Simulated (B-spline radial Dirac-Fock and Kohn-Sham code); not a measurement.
Electron momentum distribution of Cm¹²⁺: Compton profiles

System: Cm¹²⁺, [Xe] 4f14 5d10 5f2 6s2 6p2.

Input of the calculation (task.json; shells as n, l, electrons):

```json
{"items": [{
  "Z": 96,
  "q": 12,
  "cfg": [[1, 0, 2], [2, 0, 2], [2, 1, 6], [3, 0, 2], [3, 1, 6], [3, 2, 10], [4, 0, 2], [4, 1, 6], [4, 2, 10], [4, 3, 14], [5, 0, 2], [5, 1, 6], [5, 2, 10], [5, 3, 2], [6, 0, 2], [6, 1, 2]],
  "A": 247,
  "rrms": 5.8153,
  "do": ["scatter"],
  "s": [0.0, 0.05, 0.1, 0.15, 0.2, 0.25, 0.3, 0.35, 0.4, 0.45, 0.5, 0.6, 0.7, 0.8, 0.9, 1.0, 1.1, 1.2, 1.4, 1.6, 1.8, 2.0, 2.5, 3.0, 3.5, 4.0, 5.0, 6.0],
  "pz": [0, 0.1, 0.2, 0.3, 0.4, 0.5, 0.6, 0.8, 1.0, 1.2, 1.4, 1.6, 1.8, 2.0, 2.5, 3.0, 4.0, 5.0, 7.0, 10.0, 15.0, 20.0, 30.0, 40.0, 60.0, 100.0],
  "hv_scatter": [1000, 2000, 10000, 30000, 50000, 100000, 500000, 1000000]
}]}
```

Command: `python xray_run.py task.json out`

These are calculated numbers from a radial B-spline solver; the model is the impulse approximation on Dirac-Fock densities. pz is in atomic units of momentum; subshell profiles are per electron, for a selection of subshells; open shells are spread over both j values by their weights.

```csv
pz,J total,J 4s1/2,J 4p1/2,J 5p1/2,J 6p3/2
0,6.743,0.107,0.0671,0.140,0.295
0.2,6.708,0.107,0.0671,0.140,0.295
0.3,6.665,0.107,0.0671,0.140,0.294
0.4,6.606,0.106,0.0671,0.140,0.292
0.5,6.532,0.105,0.0671,0.139,0.289
0.6,6.446,0.105,0.0671,0.139,0.283
0.8,6.241,0.103,0.0671,0.139,0.262
1,6.011,0.101,0.0671,0.137,0.230
1.2,5.773,0.0979,0.0670,0.135,0.189
1.4,5.541,0.0947,0.0669,0.131,0.146
1.6,5.324,0.0912,0.0667,0.127,0.106
1.8,5.123,0.0875,0.0665,0.121,0.0737
2,4.932,0.0834,0.0661,0.114,0.0514
2.5,4.462,0.0726,0.0649,0.0924,0.0303
3,3.964,0.0614,0.0628,0.0689,0.0291
4,3.036,0.0409,0.0563,0.0311,0.0180
5,2.439,0.0256,0.0468,0.0144,0.00622
7,1.819,0.0127,0.0259,0.0110,0.00332
10,1.153,0.0113,0.00784,0.00496,0.00115
15,0.5736,0.00466,0.00477,0.00113,0.000354
20,0.3306,0.00133,0.00307,0.000887,0.000196
30,0.1350,0.000948,0.000431,0.000125,2.65e-05
40,0.06557,0.000319,0.000273,6.54e-05,2.32e-05
60,0.02173,3.74e-05,0.000163,4.07e-05,8.33e-06
100,0.005284,2.56e-05,2.60e-05,6.51e-06,< 1e-6
```

J(0) = 6.743. The 6s1/2 subshell gives the largest part, 12 %.

Mean momentum ⟨p⟩ by subshell (a.u.): 1s1/2 121, 2s1/2 43.0, 2p1/2 55.5, 2p3/2 43.5, 3s1/2 21.1, 3p1/2 25.1, 3p3/2 21.5, 3d3/2 25.8, 3d5/2 24.8, 4s1/2 11.4, 4p1/2 12.8, 4p3/2 11.3, 4d3/2 12.8, 4d5/2 12.3, 4f5/2 13.5, 4f7/2 13.3, 5s1/2 5.84, 5p1/2 6.29, 5p3/2 5.63, 5d3/2 5.88, 5d5/2 5.69, 5f5/2 5.30, 5f7/2 5.23, 6s1/2 3.10, 6p1/2 3.25, 6p3/2 2.97.
